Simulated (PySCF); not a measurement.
chlorosilylboronic acid (BClH₄O₂Si), SMILES OB(O)[SiH2]Cl. Atoms are numbered in the order given.

```xyz
9

Si    -1.0000    -0.3663     0.0000
Cl     0.3908    -1.9537     0.0000
B      0.1696     1.3145     0.0000
O     -0.2962     2.5921     0.0000
O      1.5126     1.1483     0.0000
H     -1.8703    -0.5237    -1.2016
H     -1.8703    -0.5237     1.2016
H     -1.2552     2.6756     0.0000
H      1.7737     0.2157     0.0000
```

Coordinates come from a B3LYP-D3(BJ)/def2-SVP optimisation. Other conformers were not sampled.

The numbers are results of ωB97X/def2-TZVP in PySCF, not measurements.

ESP charges are fitted to the potential on shells at 1.4 to 2.0 van der Waals radii. Atomic charges (e):

| atom | Mulliken | IAO | meta-Löwdin | ESP fit |
|---|---|---|---|---|
| Si1 | 0.19 | 0.61 | 0.51 | -0.02 |
| Cl2 | -0.27 | -0.35 | -0.33 | -0.15 |
| B3 | 0.23 | 0.30 | 0.28 | 0.51 |
| O4 | -0.40 | -0.54 | -0.50 | -0.61 |
| O5 | -0.38 | -0.54 | -0.49 | -0.52 |
| H6 | -0.02 | -0.12 | -0.09 | 0.00 |
| H7 | -0.02 | -0.12 | -0.09 | 0.00 |
| H8 | 0.34 | 0.37 | 0.36 | 0.42 |
| H9 | 0.33 | 0.37 | 0.36 | 0.35 |

Computed Mayer and Wiberg (Löwdin basis) orders of the bonds:
```tsv
bond	Mayer	Wiberg
Si1–Cl2	1.07	1.68
Si1–B3	0.93	1.07
B3–O4	1.33	2.03
B3–O5	1.34	2.04
Si1–H6	0.95	0.93
Si1–H7	0.95	0.93
O4–H8	0.87	0.95
O5–H9	0.86	0.92
```
